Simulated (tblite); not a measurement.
Record of a relaxation.

C4H15NSi3.
Bonds: Si1–N2, N2–Si3, N2–Si4, Si4–C5, C5–C6, C6–C7, C7–C8, C6–C8. Hydrogens: H9, H10, H11 on Si1; H12, H13, H14 on Si3; H15, H16 on Si4; H17, H18 on C5; H19 on C6; H20, H21 on C7; H22, H23 on C8.

Computed with GFN2-xTB (tblite), gas phase: L-BFGS steps from a force-field or distance-geometry start until the largest atomic force falls under 0.01 eV/Å. 7 of its 164 geometries are shown.

Step 0: E = -662.4764 eV, largest atomic force 1.373 eV/Å
```
atom  x, y, z in Å  |  force x, y, z in eV/Å
Si1    -2.387   -1.490    0.962   -0.613  -0.465   0.442
N2     -2.019   -0.033    0.077    0.230  -0.443   0.090
Si3    -3.319    0.894   -0.570   -1.118   0.152  -0.668
Si4    -0.465    0.095   -0.694   -0.402   0.545  -0.628
C5      0.928    0.654    0.428   -0.139   0.674   0.189
C6      2.071   -0.261    0.091    0.905   1.033   0.000
C7      3.404   -0.114    0.787    0.451  -0.439  -0.360
C8      3.225    0.473   -0.584   -0.323  -0.563  -0.631
H9     -1.561   -2.657    0.618    0.053   0.221  -0.123
H10    -2.223   -1.254    2.409    0.043   0.127  -0.158
H11    -3.810   -1.893    0.721    0.510   0.219   0.026
H12    -3.726    0.248   -1.855    0.120   0.218   0.290
H13    -4.527    0.891    0.287    0.400  -0.073   0.015
H14    -2.956    2.284   -0.834    0.191  -0.052   0.096
H15    -0.538    1.111   -1.772   -0.114  -0.183   0.090
H16    -0.095   -1.167   -1.345   -0.211  -0.103  -0.009
H17     0.672    0.688    1.490    0.069  -0.269  -0.037
H18     1.198    1.710    0.155   -0.191  -0.887   0.351
H19     1.797   -1.239   -0.329    0.409   0.538   0.498
H20     4.006   -1.055    0.805   -0.410   1.110   0.431
H21     3.546    0.634    1.586   -0.185  -0.924  -0.371
H22     3.157    1.573   -0.693    0.091  -0.976   0.021
H23     3.617   -0.065   -1.456    0.236   0.538   0.449
```

Step 27: E = -663.0401 eV, largest atomic force 0.196 eV/Å
```
atom  x, y, z in Å  |  force x, y, z in eV/Å
Si1    -2.371   -1.425    0.978    0.074   0.029  -0.035
N2     -2.105   -0.101   -0.130    0.013   0.017   0.025
Si3    -3.436    0.920   -0.611    0.100   0.013   0.070
Si4    -0.520    0.100   -0.848    0.035  -0.068   0.090
C5      0.868    0.461    0.415    0.083  -0.098  -0.025
C6      2.159   -0.249    0.059    0.002  -0.068   0.052
C7      3.440    0.011    0.804   -0.022   0.086  -0.102
C8      3.308    0.418   -0.637   -0.072   0.001  -0.011
H9     -1.464   -2.514    0.627    0.081  -0.023  -0.007
H10    -2.124   -0.982    2.352    0.029   0.051   0.048
H11    -3.744   -1.892    0.850   -0.117   0.007  -0.024
H12    -3.980    0.471   -1.886   -0.020  -0.082  -0.177
H13    -4.481    0.830    0.401   -0.013   0.011   0.107
H14    -2.953    2.292   -0.743    0.033   0.034   0.035
H15    -0.635    1.170   -1.828    0.012   0.139  -0.105
H16    -0.193   -1.158   -1.524   -0.020  -0.073  -0.075
H17     0.549    0.116    1.403    0.004   0.024  -0.013
H18     1.052    1.533    0.497    0.013  -0.021   0.018
H19     2.004   -1.284   -0.227   -0.037   0.011   0.042
H20     4.086   -0.823    1.055   -0.115   0.127  -0.023
H21     3.443    0.807    1.537    0.011  -0.099  -0.022
H22     3.259    1.472   -0.869   -0.108  -0.022   0.070
H23     3.833   -0.149   -1.392    0.034   0.003   0.063
```

Step 54: E = -663.0989 eV, largest atomic force 0.046 eV/Å
```
atom  x, y, z in Å  |  force x, y, z in eV/Å
Si1    -2.283   -1.371    0.995    0.001   0.015  -0.015
N2     -2.056   -0.094   -0.175   -0.015  -0.022  -0.022
Si3    -3.377    0.955   -0.609    0.017   0.008   0.021
Si4    -0.497    0.071   -0.946   -0.012  -0.007  -0.004
C5      0.815    0.286    0.416    0.014   0.007  -0.002
C6      2.140   -0.357    0.096    0.024   0.000   0.020
C7      3.381    0.089    0.813    0.025  -0.001  -0.013
C8      3.194    0.408   -0.641    0.004   0.012  -0.008
H9     -1.330   -2.439    0.689   -0.005   0.007   0.017
H10    -2.047   -0.847    2.346   -0.009  -0.008  -0.015
H11    -3.655   -1.862    0.881   -0.002  -0.009   0.002
H12    -3.943    0.536   -1.895    0.008  -0.012  -0.005
H13    -4.378    0.861    0.453   -0.011   0.011  -0.009
H14    -2.867    2.323   -0.707   -0.001   0.007  -0.002
H15    -0.548    1.230   -1.839    0.004   0.025   0.003
H16    -0.238   -1.131   -1.749    0.001  -0.027   0.010
H17     0.428   -0.142    1.344    0.018   0.009   0.008
H18     0.980    1.349    0.602   -0.012   0.008   0.044
H19     2.064   -1.415   -0.127    0.011   0.010   0.001
H20     4.121   -0.648    1.087   -0.008  -0.009  -0.006
H21     3.299    0.900    1.522   -0.020  -0.021  -0.015
H22     2.985    1.432   -0.908   -0.030   0.012  -0.015
H23     3.806   -0.108   -1.366   -0.005  -0.016   0.004
```

Step 82: E = -663.1115 eV, largest atomic force 0.057 eV/Å
```
atom  x, y, z in Å  |  force x, y, z in eV/Å
Si1    -2.355   -1.356    0.993   -0.002  -0.024   0.010
N2     -2.055   -0.095   -0.174    0.008   0.002   0.018
Si3    -3.333    0.982   -0.659    0.001  -0.005  -0.012
Si4    -0.451    0.043   -0.851   -0.025   0.002  -0.051
C5      0.830    0.195    0.549   -0.020  -0.003  -0.044
C6      2.159   -0.376    0.132    0.004  -0.017   0.025
C7      3.434    0.145    0.721    0.007  -0.002   0.020
C8      3.086    0.442   -0.708    0.041   0.015  -0.001
H9     -1.344   -2.394    0.801    0.015  -0.021   0.015
H10    -2.257   -0.792    2.344   -0.019  -0.011   0.009
H11    -3.686   -1.914    0.762   -0.025   0.019   0.000
H12    -3.859    0.575   -1.966    0.014  -0.019   0.001
H13    -4.381    0.911    0.357    0.002   0.016  -0.005
H14    -2.779    2.331   -0.746   -0.008   0.036   0.007
H15    -0.425    1.216   -1.731    0.005  -0.031   0.035
H16    -0.190   -1.167   -1.647   -0.011   0.035   0.014
H17     0.478   -0.327    1.442   -0.024  -0.015  -0.001
H18     0.965    1.240    0.829   -0.015   0.028   0.008
H19     2.117   -1.437   -0.082    0.035  -0.010  -0.001
H20     4.232   -0.554    0.927    0.010   0.027  -0.030
H21     3.375    0.952    1.438   -0.009  -0.018  -0.025
H22     2.780    1.447   -0.956    0.006   0.019   0.006
H23     3.653   -0.039   -1.490    0.008  -0.022   0.003
```

Step 109: E = -663.1194 eV, largest atomic force 0.021 eV/Å
```
atom  x, y, z in Å  |  force x, y, z in eV/Å
Si1    -2.428   -1.341    1.016   -0.004  -0.010   0.008
N2     -2.040   -0.077   -0.122   -0.006   0.001  -0.007
Si3    -3.288    1.004   -0.677   -0.012   0.001  -0.013
Si4    -0.435    0.011   -0.803    0.001  -0.002  -0.007
C5      0.852    0.085    0.595   -0.010   0.002   0.000
C6      2.204   -0.397    0.134   -0.006  -0.006   0.008
C7      3.464    0.213    0.668    0.000   0.003   0.006
C8      3.046    0.469   -0.750    0.012   0.009   0.004
H9     -1.407   -2.383    0.917    0.000   0.004   0.002
H10    -2.450   -0.771    2.367   -0.002  -0.002   0.010
H11    -3.739   -1.896    0.678   -0.002   0.001   0.005
H12    -3.749    0.567   -1.999    0.002   0.011   0.002
H13    -4.383    0.957    0.289    0.004   0.002   0.002
H14    -2.736    2.356   -0.754    0.006  -0.004   0.000
H15    -0.365    1.213   -1.639    0.003  -0.005   0.005
H16    -0.219   -1.174   -1.645    0.003  -0.006   0.005
H17     0.522   -0.520    1.442    0.000  -0.005  -0.004
H18     0.942    1.109    0.961    0.006   0.007  -0.009
H19     2.229   -1.460   -0.071    0.006  -0.014  -0.014
H20     4.317   -0.424    0.846    0.004  -0.001  -0.002
H21     3.376    1.025    1.375    0.000   0.000   0.005
H22     2.670    1.450   -0.997   -0.007   0.014  -0.003
H23     3.612    0.010   -1.545    0.002  -0.001  -0.002
```

Step 136: E = -663.1257 eV, largest atomic force 0.053 eV/Å
```
atom  x, y, z in Å  |  force x, y, z in eV/Å
Si1    -2.506   -1.312    1.070   -0.006  -0.037   0.030
N2     -2.058   -0.136   -0.135    0.015   0.004   0.016
Si3    -3.216    1.041   -0.687   -0.001   0.011  -0.015
Si4    -0.452   -0.159   -0.820    0.036   0.002  -0.011
C5      0.860   -0.029    0.552    0.017   0.009   0.009
C6      2.241   -0.383    0.061    0.008   0.010  -0.012
C7      3.461    0.246    0.668   -0.005  -0.002  -0.004
C8      3.032    0.621   -0.720   -0.002  -0.004   0.011
H9     -1.522   -2.394    1.053    0.020   0.009  -0.005
H10    -2.527   -0.658    2.382    0.001  -0.001   0.031
H11    -3.828   -1.853    0.756   -0.020   0.021  -0.018
H12    -3.650    0.683   -2.041    0.000   0.008   0.021
H13    -4.343    1.038    0.243    0.000  -0.014  -0.008
H14    -2.573    2.356   -0.690   -0.007   0.013  -0.009
H15    -0.347    0.980   -1.734    0.014   0.019  -0.014
H16    -0.297   -1.402   -1.585    0.019  -0.049   0.003
H17     0.598   -0.678    1.393   -0.013   0.002  -0.027
H18     0.874    0.992    0.939    0.000  -0.013   0.023
H19     2.344   -1.418   -0.243   -0.044   0.005  -0.025
H20     4.350   -0.357    0.780   -0.004   0.008   0.012
H21     3.329    0.969    1.459   -0.020   0.007  -0.017
H22     2.593    1.596   -0.868    0.013  -0.015  -0.002
H23     3.632    0.285   -1.552   -0.018   0.008   0.010
```

Step 163: E = -663.1327 eV, largest atomic force 0.010 eV/Å
```
atom  x, y, z in Å  |  force x, y, z in eV/Å
Si1    -2.565   -1.268    1.126    0.007   0.001  -0.003
N2     -2.044   -0.174   -0.128    0.000   0.005  -0.001
Si3    -3.108    1.084   -0.694    0.000   0.003   0.001
Si4    -0.453   -0.335   -0.830   -0.004   0.002  -0.002
C5      0.868   -0.156    0.524   -0.001  -0.004  -0.007
C6      2.260   -0.359   -0.017    0.005   0.000   0.001
C7      3.439    0.284    0.651   -0.002  -0.005   0.008
C8      2.972    0.773   -0.688    0.000   0.002   0.000
H9     -1.612   -2.374    1.189   -0.002  -0.002  -0.004
H10    -2.601   -0.555    2.408    0.002  -0.001   0.001
H11    -3.899   -1.767    0.788   -0.005  -0.001   0.004
H12    -3.498    0.789   -2.075    0.002  -0.001   0.001
H13    -4.277    1.107    0.182   -0.001  -0.002  -0.004
H14    -2.408    2.369   -0.632    0.001  -0.003   0.001
H15    -0.302    0.711   -1.845    0.002   0.005   0.001
H16    -0.354   -1.654   -1.471   -0.004  -0.004   0.007
H17     0.679   -0.878    1.321    0.001  -0.005   0.001
H18     0.801    0.833    0.981    0.004   0.004  -0.001
H19     2.418   -1.345   -0.438   -0.004   0.000   0.004
H20     4.370   -0.261    0.705   -0.003   0.003  -0.006
H21     3.255    0.909    1.512    0.002   0.005  -0.005
H22     2.472    1.729   -0.733   -0.005  -0.001   0.005
H23     3.583    0.565   -1.554    0.004  -0.002   0.000
```

Problem. Summarise the path.

Solution. The energy falls by 0.6563 eV from step 0 to step 163; nine tenths of that is first reached at step 33. It falls at every step. The largest force goes from 1.373 to 0.010 eV/Å. Among the bonds C7–H20 changes most, from 1.118 to 1.080 Å; the atoms move by 0.671 Å rms after alignment.

Problem. Follow the three bonds and two angles with the largest change from start to end.

Solution. 
```json
{"step": "0", "E above end (eV)": "0.6563", "largest force (eV/Å)": "1.373", "C7–H20 (Å)": "1.118", "Si1–H11 (Å)": "1.498", "C5–H18 (Å)": "1.124", "Si4–C5–C6 (°)": "104.5", "C5–C6–C8 (°)": "112.5"}
{"step": "7", "E above end (eV)": "0.2747", "largest force (eV/Å)": "0.338", "C7–H20 (Å)": "1.085", "Si1–H11 (Å)": "1.468", "C5–H18 (Å)": "1.093", "Si4–C5–C6 (°)": "106.9", "C5–C6–C8 (°)": "118.8"}
{"step": "14", "E above end (eV)": "0.1836", "largest force (eV/Å)": "0.215", "C7–H20 (Å)": "1.080", "Si1–H11 (Å)": "1.465", "C5–H18 (Å)": "1.092", "Si4–C5–C6 (°)": "109.3", "C5–C6–C8 (°)": "120.7"}
{"step": "21", "E above end (eV)": "0.1280", "largest force (eV/Å)": "0.178", "C7–H20 (Å)": "1.077", "Si1–H11 (Å)": "1.467", "C5–H18 (Å)": "1.095", "Si4–C5–C6 (°)": "110.2", "C5–C6–C8 (°)": "122.9"}
{"step": "28", "E above end (eV)": "0.0859", "largest force (eV/Å)": "0.193", "C7–H20 (Å)": "1.083", "Si1–H11 (Å)": "1.457", "C5–H18 (Å)": "1.093", "Si4–C5–C6 (°)": "112.1", "C5–C6–C8 (°)": "123.5"}
{"step": "35", "E above end (eV)": "0.0562", "largest force (eV/Å)": "0.161", "C7–H20 (Å)": "1.081", "Si1–H11 (Å)": "1.463", "C5–H18 (Å)": "1.089", "Si4–C5–C6 (°)": "113.6", "C5–C6–C8 (°)": "121.7"}
{"step": "43", "E above end (eV)": "0.0411", "largest force (eV/Å)": "0.069", "C7–H20 (Å)": "1.080", "Si1–H11 (Å)": "1.461", "C5–H18 (Å)": "1.091", "Si4–C5–C6 (°)": "114.0", "C5–C6–C8 (°)": "120.3"}
{"step": "50", "E above end (eV)": "0.0365", "largest force (eV/Å)": "0.049", "C7–H20 (Å)": "1.079", "Si1–H11 (Å)": "1.461", "C5–H18 (Å)": "1.091", "Si4–C5–C6 (°)": "114.4", "C5–C6–C8 (°)": "120.2"}
{"step": "57", "E above end (eV)": "0.0328", "largest force (eV/Å)": "0.042", "C7–H20 (Å)": "1.080", "Si1–H11 (Å)": "1.462", "C5–H18 (Å)": "1.092", "Si4–C5–C6 (°)": "113.9", "C5–C6–C8 (°)": "120.3"}
{"step": "64", "E above end (eV)": "0.0313", "largest force (eV/Å)": "0.040", "C7–H20 (Å)": "1.080", "Si1–H11 (Å)": "1.462", "C5–H18 (Å)": "1.092", "Si4–C5–C6 (°)": "113.3", "C5–C6–C8 (°)": "120.4"}
{"step": "71", "E above end (eV)": "0.0291", "largest force (eV/Å)": "0.035", "C7–H20 (Å)": "1.080", "Si1–H11 (Å)": "1.461", "C5–H18 (Å)": "1.090", "Si4–C5–C6 (°)": "112.9", "C5–C6–C8 (°)": "120.4"}
{"step": "78", "E above end (eV)": "0.0249", "largest force (eV/Å)": "0.068", "C7–H20 (Å)": "1.079", "Si1–H11 (Å)": "1.460", "C5–H18 (Å)": "1.093", "Si4–C5–C6 (°)": "111.8", "C5–C6–C8 (°)": "119.6"}
{"step": "85", "E above end (eV)": "0.0201", "largest force (eV/Å)": "0.038", "C7–H20 (Å)": "1.079", "Si1–H11 (Å)": "1.463", "C5–H18 (Å)": "1.091", "Si4–C5–C6 (°)": "111.4", "C5–C6–C8 (°)": "119.6"}
{"step": "92", "E above end (eV)": "0.0170", "largest force (eV/Å)": "0.051", "C7–H20 (Å)": "1.080", "Si1–H11 (Å)": "1.464", "C5–H18 (Å)": "1.091", "Si4–C5–C6 (°)": "111.5", "C5–C6–C8 (°)": "119.6"}
{"step": "99", "E above end (eV)": "0.0148", "largest force (eV/Å)": "0.029", "C7–H20 (Å)": "1.081", "Si1–H11 (Å)": "1.462", "C5–H18 (Å)": "1.092", "Si4–C5–C6 (°)": "111.6", "C5–C6–C8 (°)": "119.8"}
{"step": "106", "E above end (eV)": "0.0135", "largest force (eV/Å)": "0.022", "C7–H20 (Å)": "1.080", "Si1–H11 (Å)": "1.463", "C5–H18 (Å)": "1.091", "Si4–C5–C6 (°)": "111.7", "C5–C6–C8 (°)": "120.1"}
{"step": "113", "E above end (eV)": "0.0130", "largest force (eV/Å)": "0.016", "C7–H20 (Å)": "1.080", "Si1–H11 (Å)": "1.463", "C5–H18 (Å)": "1.091", "Si4–C5–C6 (°)": "111.7", "C5–C6–C8 (°)": "119.9"}
{"step": "120", "E above end (eV)": "0.0127", "largest force (eV/Å)": "0.018", "C7–H20 (Å)": "1.080", "Si1–H11 (Å)": "1.463", "C5–H18 (Å)": "1.091", "Si4–C5–C6 (°)": "111.9", "C5–C6–C8 (°)": "119.9"}
{"step": "128", "E above end (eV)": "0.0116", "largest force (eV/Å)": "0.049", "C7–H20 (Å)": "1.080", "Si1–H11 (Å)": "1.465", "C5–H18 (Å)": "1.091", "Si4–C5–C6 (°)": "112.1", "C5–C6–C8 (°)": "119.8"}
{"step": "135", "E above end (eV)": "0.0075", "largest force (eV/Å)": "0.052", "C7–H20 (Å)": "1.081", "Si1–H11 (Å)": "1.462", "C5–H18 (Å)": "1.092", "Si4–C5–C6 (°)": "112.2", "C5–C6–C8 (°)": "119.8"}
{"step": "142", "E above end (eV)": "0.0033", "largest force (eV/Å)": "0.092", "C7–H20 (Å)": "1.080", "Si1–H11 (Å)": "1.464", "C5–H18 (Å)": "1.093", "Si4–C5–C6 (°)": "111.9", "C5–C6–C8 (°)": "119.6"}
{"step": "149", "E above end (eV)": "0.0009", "largest force (eV/Å)": "0.033", "C7–H20 (Å)": "1.080", "Si1–H11 (Å)": "1.463", "C5–H18 (Å)": "1.091", "Si4–C5–C6 (°)": "112.0", "C5–C6–C8 (°)": "120.0"}
{"step": "156", "E above end (eV)": "0.0002", "largest force (eV/Å)": "0.014", "C7–H20 (Å)": "1.080", "Si1–H11 (Å)": "1.464", "C5–H18 (Å)": "1.092", "Si4–C5–C6 (°)": "111.9", "C5–C6–C8 (°)": "119.9"}
{"step": "163", "E above end (eV)": "0.0000", "largest force (eV/Å)": "0.010", "C7–H20 (Å)": "1.080", "Si1–H11 (Å)": "1.464", "C5–H18 (Å)": "1.091", "Si4–C5–C6 (°)": "111.9", "C5–C6–C8 (°)": "119.9"}
```

The cost below is that of the whole relaxation. Time: 2.9 s wall. Hardware: Arm Neoverse N1, one thread, on a shared host.
